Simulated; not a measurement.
Gas-phase electronic energies from the program, PBE0-D4/def2-TZVP geometries. CCSD(T)/CBS adds triple-zeta CCSD(T) − MP2 to the extrapolated MP2 energy (def2 sets, frozen cores). This one scheme is used for every species. Functionals use def2-TZVPP. B3LYP here is the variant with VWN-RPA as its local correlation; programs differ in this. Triplets are unrestricted, without spin–orbit coupling. One conformer a species, not always the lowest.

Reaction (formal loss of a carbene): `CO[SiH](F)SC` → `[CH2]` (triplet) + `CO[SiH](F)S`

`CO[SiH](F)SC`:

Cartesian coordinates in Å:
```
C 2.028 -0.452 1.476
O 1.108 0.618 1.393
Si -0.283 0.655 0.571
F -1.338 -0.399 1.151
S 0.081 0.158 -1.451
C -1.637 -0.060 -2.007
H 2.982 -0.050 1.820
H 1.680 -1.201 2.193
H 2.176 -0.933 0.505
H -0.879 1.988 0.771
H -1.589 -0.319 -3.064
H -2.122 -0.867 -1.461
H -2.206 0.862 -1.898
```

`[CH2]` (triplet):

Cartesian coordinates in Å:
```
C 0.127 0.155 0.190
H 0.067 -0.883 0.476
H -0.193 0.728 -0.666
```

`CO[SiH](F)S`:

Z-matrix (Å, degrees):
```
C
O 1 1.415
H 1 1.094 2 111.2
H 1 1.090 2 107.9 3 119.4
H 1 1.095 2 111.2 3 -121.6
Si 2 1.623 1 124.4 3 59.9
S 6 2.109 2 108.5 1 -172.8
F 6 1.597 2 107.9 1 -51.2
H 6 1.477 2 113.7 1 66.3
H 7 1.345 6 92.9 2 42.9
```

```json
{"level": "r2SCAN-D4", "ΔE (kJ/mol)": "405.1"}
{"level": "ωB97X-V", "ΔE (kJ/mol)": "437.2"}
{"level": "ωB97M-V", "ΔE (kJ/mol)": "428.7"}
{"level": "B2PLYP", "ΔE (kJ/mol)": "416.3"}
{"level": "PBE", "ΔE (kJ/mol)": "428.0"}
{"level": "B3LYP", "ΔE (kJ/mol)": "409.1"}
{"level": "CCSD/def2-TZVPP", "ΔE (kJ/mol)": "400.2"}
{"level": "SCS-MP2/def2-QZVPP", "ΔE (kJ/mol)": "437.1"}
```

**Question.** What does CCSD(T)/CBS give? (Estimate.)

**Answer.** The calculation gave: +426.8 kJ/mol. The listed levels differ from it by -21.7, 10.4, 1.9, -10.5, 1.2, -17.7, -26.6, 10.3 kJ/mol.

Largest T1 diagnostic among the species: 0.012.

From PBE to PBE0 (25 % exact exchange), in def2-TZVPP and without D4, ΔE moves by −9.2 kJ/mol. The D4 term adds +13.0 kJ/mol with B3LYP and +7.0 kJ/mol with PBE0; it sums over pairs of atoms, weighted by their polarisabilities, and B3LYP, whose exchange is more repulsive, gets the larger term.

CCSD(T)/CBS has its own doubt, a few kJ/mol and more with outer-core shells, so smaller differences from it don't rank the levels.

Wall-clock times of runs on species here (3 to 13 atoms): PBE0-D4/def2-TZVPP single point (3 runs), 0.5 to 3.3 s each on 2 to 4 threads, plus one NVIDIA H100 GPU for one of the runs; wB97M-V/def2-TZVPP single point (3 runs), 1.6 to 11 s each on 2 to 4 threads, plus one NVIDIA H100 GPU for one of the runs; CCSD(T)/def2-TZVPP single point (3 runs), 1 to 95 s each on 2 to 4 threads, plus one NVIDIA H100 GPU for one of the runs; PBE0-D4/def2-TZVP vibrational analysis (2 runs), 1.9 s to 2.4 min each on 2 to 4 threads. They ran on AMD EPYC 7R13 or Intel Xeon at 2.8 GHz. The hosts and some GPUs were shared, and the program was a development build.
